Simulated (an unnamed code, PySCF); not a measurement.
Acetic acid (C2H4O2), triplet, geometry from GFN2-xTB (a higher spin typed on purpose: for a closed-shell molecule this is an excited state). Base run: PySCF with CASSCF(6,6)/6-31G.

The PySCF input:
```python
from pyscf import gto, scf, mcscf
import numpy

mol = gto.M(
    atom='''
C    -1.29320513   -0.45626548    0.07257645
C     0.08791857    0.33701280    0.11927012
O     1.00114421   -0.36654201    0.85167403
O     0.29570502    0.79809189   -1.06147664
H    -2.03332144    0.19541978   -0.37562111
H    -1.19814183   -1.37853411   -0.50128337
H    -1.50825973   -0.66284558    1.11706052
H     1.59664849   -0.89092302    0.28718555
''',
    basis='6-31g',
    spin=2,
    verbose=3,
)

mf = scf.ROHF(mol)
mf.kernel()
mc = mcscf.CASSCF(mf, 6, 6)
mc.fix_spin_(ss=2.0)
mc.kernel()
occ = numpy.linalg.eigvalsh(mc.fcisolver.make_rdm1(mc.ci, mc.ncas, mc.nelecas))[::-1]
ss = mc.fcisolver.spin_square(mc.ci, mc.ncas, mc.nelecas)[0]
print('natural occupations', occ.round(4), ' <S^2>', round(ss, 4))
```

Programs used: unnamed code, PySCF; a row that names a program was run with it.

Variants of this job, named by their change:

```json
[
 {"change": "base", "ΔE vs base (mEh)": "0.000", "natural occupations": "1.98 1.98 1.00 1.00 0.02 0.02", "<S^2> of the state": "2.00"},
 {"change": "code = unnamed; correction = SC-NEVPT2, all electrons", "ΔE vs base (mEh)": "___", "natural occupations": "-", "<S^2> of the state": "-"},
 {"change": "orbitals = fixed (CASCI)", "ΔE vs base (mEh)": "52.346", "natural occupations": "2.00 2.00 1.00 1.00 0.00 0.00", "<S^2> of the state": "2.00"},
 {"change": "conv_tol = 1e-5", "ΔE vs base (mEh)": "___", "natural occupations": "___", "<S^2> of the state": "2.00"},
 {"change": "correction = SC-NEVPT2", "ΔE vs base (mEh)": "___", "natural occupations": "1.98 1.98 1.00 1.00 0.02 0.02", "<S^2> of the state": "2.00"},
 {"change": "code = unnamed", "ΔE vs base (mEh)": "0.021", "natural occupations": "-", "<S^2> of the state": "-"},
 {"change": "active space = 4 electrons, 5 orbitals", "ΔE vs base (mEh)": "28.910", "natural occupations": "1.98 1.00 1.00 0.02 0.00", "<S^2> of the state": "2.00"},
 {"change": "active space = 8 electrons, 6 orbitals", "ΔE vs base (mEh)": "29.064", "natural occupations": "2.00 2.00 1.98 1.00 1.00 0.02", "<S^2> of the state": "2.00"},
 {"change": "active space = 2 electrons, 3 orbitals", "ΔE vs base (mEh)": "52.848", "natural occupations": "1.00 1.00 0.00", "<S^2> of the state": "2.00"},
 {"change": "solver = newton", "ΔE vs base (mEh)": "0.000", "natural occupations": "1.98 1.98 1.00 1.00 0.02 0.02", "<S^2> of the state": "2.00"},
 {"change": "fix_spin_ = off", "ΔE vs base (mEh)": "0.000", "natural occupations": "1.98 1.98 1.00 1.00 0.02 0.02", "<S^2> of the state": "2.00"}
]
```

Task: Some entries are withheld; supply them.

Result: 
- code = unnamed; correction = SC-NEVPT2, all electrons, ΔE vs base (mEh): -324.7
- conv_tol = 1e-5, ΔE vs base (mEh): 5.320
- conv_tol = 1e-5, natural occupations: 1.98 1.98 1.00 1.00 0.02 0.01
- correction = SC-NEVPT2, ΔE vs base (mEh): -318.0

PySCF's SC-NEVPT2 also correlates all electrons, so the gap between the two SC-NEVPT2 rows is not a frozen-core effect. With conv_tol = 1e-5 the orbital optimisation stopped above the base solution; the size of that step is particular to this run.

Active orbitals are taken around the Fermi level unless the row says otherwise; CASSCF can end in different local minima, and two programs can end on different orbitals. State-averaged rows give the lowest state.

Open shells are given as the SCF converged; they aren't shown to be the lowest states, and a large step between rows can be another state.

The unnamed code warned in this series: other orbitals give a lower active-space energy.
